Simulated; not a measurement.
Values are calculated unless marked as measured or tabulated.
All-electron atom: Rn IV in [Hg] 6p2.5 7s0.5 (fractional occupations, a model configuration). Level of theory: Dirac Kohn-Sham, PBEsol, spin-unpolarised, spherical densities, finite nucleus; open shells fill j = l - 1/2 first; Fermi nuclear charge, rms radius 5.6915 fm (a radial shooting solver on a logarithmic mesh with Libxc functionals).

Unscreened Slater integrals over Kohn-Sham orbitals (cm^-1). Large and small components are both included. Empty in this configuration: 6d3/2.

integral,value
"F0(7s1/2,7s1/2)",51706
"F0(7s1/2,6p3/2)",61165
"G1(7s1/2,6p3/2)",8300.1
"F0(7s1/2,6p1/2)",62250
"G1(7s1/2,6p1/2)",5944.2
"F0(7s1/2,6s1/2)",63425
"G0(7s1/2,6s1/2)",3593.6
"F0(7s1/2,6d3/2)",56581
"G2(7s1/2,6d3/2)",20557
"F0(6p3/2,6p3/2)",89414
"F2(6p3/2,6p3/2)",49248
"F0(6p3/2,6p1/2)",93616
"G2(6p3/2,6p1/2)",49626
"F0(6p3/2,6s1/2)",98039
"G1(6p3/2,6s1/2)",59411
"F0(6p3/2,6d3/2)",73766
"F2(6p3/2,6d3/2)",36627
"G1(6p3/2,6d3/2)",40828
"G3(6p3/2,6d3/2)",25852
"F0(6p1/2,6p1/2)",98801
"F0(6p1/2,6s1/2)",104390
"G1(6p1/2,6s1/2)",71293
"F0(6p1/2,6d3/2)",75661
"G1(6p1/2,6d3/2)",33603
"F0(6s1/2,6s1/2)",111430
"F0(6s1/2,6d3/2)",77571
"G2(6s1/2,6d3/2)",19445
"F0(6d3/2,6d3/2)",65168
"F2(6d3/2,6d3/2)",35468

The run behind this needed 0.25 s (wall time) on one thread (processor not recorded).
